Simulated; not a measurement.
Reaction (cleavage of the Ge–Si bond): `Cl[SiH2][GeH3]` + `BNC` → `B[N](C)[GeH3]` + `[SiH3]Cl`

Isolated molecules relaxed with PBE0-D4/def2-TZVP; ΔE leaves out vibrations. CCSD(T)/CBS adds triple-zeta CCSD(T) − MP2 to the extrapolated MP2 energy (def2 sets, frozen cores). This one scheme is used for every species. For Ge outer-core shells are correlated without core-valence functions, which leaves a few kJ/mol of doubt a bond. Scalar relativity is left out up to krypton.

`Cl[SiH2][GeH3]`:

Z-matrix (Å, degrees):
```
Si
Ge 1 2.377
Cl 1 2.062 2 109.1
H 1 1.484 2 111.5 3 -118.9
H 1 1.484 2 111.5 3 118.9
H 2 1.538 1 109.9 3 179.8
H 2 1.536 1 110.0 3 59.9
H 2 1.536 1 110.0 3 -60.3
```

`BNC`:

```xyz
9

B    -0.760   -0.589   -1.029
N    -0.210    0.412   -0.249
C     0.667    0.245    0.886
H    -0.506   -1.731   -0.770
H    -1.473   -0.284   -1.941
H    -0.421    1.374   -0.464
H     0.841   -0.819    1.045
H     1.633    0.731    0.723
H     0.228    0.661    1.798
```

`B[N](C)[GeH3]`:

Cartesian coordinates in Å:
```
B -0.925 1.365 -0.187
N -0.191 0.214 0.074
C -0.250 -0.482 1.349
Ge 0.939 -0.543 -1.196
H -0.833 1.893 -1.259
H -1.639 1.810 0.670
H -0.934 0.038 2.021
H 0.735 -0.525 1.826
H -0.604 -1.511 1.225
H 2.359 -0.588 -0.604
H 0.879 0.313 -2.461
H 0.463 -1.984 -1.459
```

`[SiH3]Cl`:

Z-matrix (Å, degrees):
```
Si
Cl 1 2.054
H 1 1.481 2 108.5
H 1 1.481 2 108.5 3 -120.0
H 1 1.481 2 108.5 3 120.0
```

| species | CCSD(T)/CBS(def2) energy (Eh) |
| --- | --- |
| `Cl[SiH2][GeH3]` | -2828.01436 |
| `BNC` | -121.18426 |
| `B[N](C)[GeH3]` | -2198.49616 |
| `[SiH3]Cl` | -750.69636 |

**Question.** Work out ΔE.

**Answer.** ΔE = (-2198.49616) + (-750.69636) − (-2828.01436) − (-121.18426) = 0.00610 Eh = +0.17 eV.

Largest T1 diagnostic among the species: 0.013.

From PBE to PBE0 (25 % exact exchange), in def2-TZVPP and without D4, ΔE moves by −0.04 eV. The D4 term adds −0.04 eV with B3LYP and −0.02 eV with PBE0; it sums over pairs of atoms, weighted by their polarisabilities, and B3LYP, whose exchange is more repulsive, gets the larger term.

B3LYP here is the variant with VWN-RPA as its local correlation; programs differ in this.

Wall times of runs on species here (5 to 12 atoms): PBE0-D4/def2-TZVPP single point (4 runs), 0.85 to 4.4 s each on 2 to 4 threads; CCSD(T)/def2-TZVPP single point (4 runs), 2.6 to 68 s each on 2 to 4 threads, plus one NVIDIA H100 GPU for one of the runs; PBE0-D4/def2-TZVP relaxation (4 runs), 4.7 to 25 s each on 2 to 4 threads, plus one NVIDIA H100 GPU for one of the runs; PBE0-D4/def2-TZVP vibrational analysis (4 runs), 13 s to 2.7 min each on 2 to 4 threads, plus one NVIDIA H100 GPU for one of the runs. They ran on AMD EPYC 7R13 or Arm Neoverse V2 (where recorded). Some hosts and some GPUs were shared with other jobs. The program was a development build.
